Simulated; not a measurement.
The numbers below are computed, except where a source is named.
Task: Species: neutral radium. Configuration: [Xe] 4f14 5d10 6s1.75 6p6 7s2 7p0.25 (fractional occupations, a model configuration). Code: a radial shooting solver on a logarithmic mesh with Libxc functionals. Model: scalar-relativistic Kohn-Sham, LDA (Slater exchange, Perdew-Wang correlation), spin-unpolarised, spherical densities, point nucleus. Some entries of the table are withheld. Estimate them.

orbital,occ.,eigenvalue (hartree),<r> (bohr),<1/r> (bohr^-1)
1s,2,-3828.070,(1),113.7
2s,2,(2),0.06119,26.75
2p,6,-592.8144,0.05641,22.82
3s,2,-174.5713,0.1579,9.887
3p,6,-143.4644,0.1612,8.769
3d,10,-114.6471,0.1463,8.179
4s,2,-42.84807,0.3440,4.297
4p,6,-32.67285,0.3690,3.814
4d,10,-21.82562,0.3845,3.443
4f,14,(3),0.3877,3.087
5s,2,-8.98047,0.7309,1.897
5p,6,-5.93153,0.8253,1.637
5d,10,-2.60956,0.9953,1.324
6s,1.75,-1.34657,1.663,0.7854
6p,6,-0.65894,2.075,0.6194
7s,2,-0.14212,4.541,0.2755
7p,0.25,-0.04859,6.548,0.1891

Result: 
(1) 1s <r> (bohr): 0.01456
(2) 2s eigenvalue (hartree): -703.6119
(3) 4f eigenvalue (hartree): -10.09298

The calculation behind this took 0.24 s on one thread (processor not recorded).
